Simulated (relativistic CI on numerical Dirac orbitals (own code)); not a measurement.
**What each ingredient does to the levels of Fl XLVIII**

Base calculation: Dirac-Coulomb-Breit CI, KLI orbitals optimised for each configuration, a model potential for QED, unscaled Slater integrals.

CI space (outside the closed core [Kr] 4d10): 4f¹⁴5s²5p⁵, 4f¹⁴5s²5p⁴5d, 4f¹⁴5s5p⁶, 4f¹⁴5s²5p⁴5f, 4f¹⁴5s5p⁵5d, 4f¹⁴5s²5p⁴5g, 4f¹⁴5s5p⁵5f, 4f¹⁴5s²5p³5d5f, 4f¹⁴5s5p⁵5g, 4f¹⁴5s²5p⁴6s, 4f¹³5s²5p⁶, 4f¹⁴5s5p⁴5d². Double excitations out of closed p, d and f shells are left out; levels of such configurations are missing from the list, as are those of other unlisted configurations, and high levels can miss mixing partners.

Variants: (1) P86 correlation estimate; (2) Breit term removed; (3) one mean potential for all configurations. Shifts of the energy above 4f¹⁴5s²5p⁵ ²P°3/2, in eV, for the lowest level and the first level of each name with at least 55 % of one term (blank where a level changes its place among those of its configuration and J or its character, or is not in the variant):

| Level | Base | Δ(1) | Δ(2) | Δ(3) |
| --- | --- | --- | --- | --- |
| 4f¹⁴5s²5p⁵ ²P°3/2 | 0.000 | 0.000 | 0.000 | 0.000 |
| 4f¹⁴5s²5p⁴5d ²D3/2 | 182.034 | +0.209 | +0.445 | -0.235 |
| 4f¹⁴5s²5p⁴5d ⁴F9/2 | 218.369 | +0.209 | +1.213 | -0.232 |
| 4f¹⁴5s²5p⁴5d ²P1/2 | 222.790 | +0.209 | +1.165 | -0.232 |
| 4f¹⁴5s²5p⁴5d ²D5/2 | 230.715 | +0.209 | +1.140 | -0.234 |
| 4f¹⁴5s²5p⁵ ²P°1/2 | 297.201 | +0.001 | +3.053 | -0.047 |
| 4f¹⁴5s5p⁶ ²S1/2 | 419.068 | +0.122 | +1.330 | -0.160 |
| 4f¹⁴5s²5p⁴5f ⁴D°1/2 | 446.334 | +0.341 | +1.669 | -0.404 |
| 4f¹⁴5s²5p⁴5f ⁴G°11/2 | 457.981 | +0.343 | +2.110 | -0.406 |
| 4f¹⁴5s²5p⁴5d ⁴D1/2 | 461.670 | +0.209 | +3.515 | -0.226 |
| 4f¹⁴5s²5p⁴5f ²F°7/2 | 465.766 | +0.342 | +2.024 | -0.402 |
| 4f¹⁴5s²5p⁴5d ²G7/2 | 470.136 | +0.212 | +3.604 | -0.228 |
| 4f¹⁴5s²5p⁴5d ²G9/2 | 517.434 | +0.211 | +4.297 | -0.227 |
| 4f¹⁴5s²5p⁴6s ⁴P5/2 | 556.130 | +1.250 | +0.717 | -0.661 |
| 4f¹⁴5s²5p⁴6s ²P3/2 | 559.306 | +1.250 | +0.766 | -0.650 |
| 4f¹⁴5s²5p⁴6s ²S1/2 | 566.130 | +1.249 | +0.702 | -0.663 |
| 4f¹⁴5s5p⁵5d ⁴P°1/2 | 586.954 | +0.297 | +1.551 | -0.384 |
| 4f¹⁴5s5p⁵5d ²P°1/2 | 607.463 | +0.297 | +1.612 | -0.393 |
| 4f¹⁴5s5p⁵5d ²F°5/2 | 608.655 | +0.297 | +1.637 | -0.394 |

At this charge energies of transitions that change n are usually good to better than 1 %, and those within a shell (Δn = 0) to a few per cent.

Ionisation energy from the two ground configurations alone: base 2024.5 eV; P86 correlation estimate 2026.28 eV; Breit term removed 2026.79 eV.

LS names give the leading component of a level, which can be under half, so a name can repeat, a term be missing and a line seem to break the LS rules.

Run times: 4 timed runs behind this needed 0.4 to 0.77 s of wall time each, on one thread of Intel Xeon 6975P-C (Granite Rapids). The hosts were shared with other jobs, which can slow a run.
